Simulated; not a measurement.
Reactions of `C[SiH2]C1=C(F)C1`.

Isolated molecules relaxed with PBE0-D4/def2-TZVP; ΔE leaves out vibrations. CBS: MP2 limit from def2 TZ/QZ plus the TZ coupled-cluster correction, frozen cores. This one scheme is used for every species. def2 core potentials past Kr. For Br, Sn outer-core shells are correlated without core-valence functions, which leaves a few kJ/mol of doubt a bond. Scalar relativity is left out up to krypton. Each species was taken in one conformer, which may not be the lowest. Close contacts that the SMILES don't draw, and that count in the energies: O···B 1.65 Å in `BC(O)OC`.

(1) Order these by ΔE at CCSD(T)/CBS, lowest first. (An estimate is asked.)
A. `C[SiH2]C1=C(F)C1` + H₂O → `OC1=C(F)C1` + `C[SiH3]`
B. `C[SiH2]C1=C(F)C1` + `OC(O)Br` → `C[SiH2]C(O)O` + `FC1=C(Br)C1`
C. `C[SiH2]C1=C(F)C1` + `[CH3][SnH2][CH3]` → `C[SiH2][SnH2][CH3]` + `CC1=C(F)C1`
D. `C[SiH2]C1=C(F)C1` + `COB(F)Cl` → `C[SiH2]B(F)Cl` + `COC1=C(F)C1`
E. `C[SiH2]C1=C(F)C1` + `CSP` → `C[SiH2]SP` + `CC1=C(F)C1`
F. `C[SiH2]C1=C(F)C1` + `C[SiH2][SiH2]F` → `C[SiH2][SiH2][SiH2]F` + `CC1=C(F)C1`
G. `C[SiH2]C1=C(F)C1` + `BC(O)OC` → `BC(O)[SiH2]C` + `COC1=C(F)C1`

Largest T1 diagnostic: 0.013, for `BC(O)OC`.

## Answers

(1) E (-59.9 kJ/mol), C (+15.3 kJ/mol), F (+43.9 kJ/mol), G (+65.6 kJ/mol), B (+77.3 kJ/mol), A (+121.8 kJ/mol), D (+261.1 kJ/mol).

Wall-clock times of runs on species here (3 to 14 atoms): PBE0-D4/def2-TZVP relaxation (19 runs), 0.8 to 92 s each on 2 to 4 threads, plus one NVIDIA H100 GPU for 2 of the runs; PBE0-D4/def2-TZVP vibrational analysis (12 runs), 0.8 s to 4 min each on 2 to 4 threads. They ran on various AMD EPYC, Arm Neoverse and Intel Xeon processors (where recorded). Some hosts and some GPUs were shared, and the program was a development build.
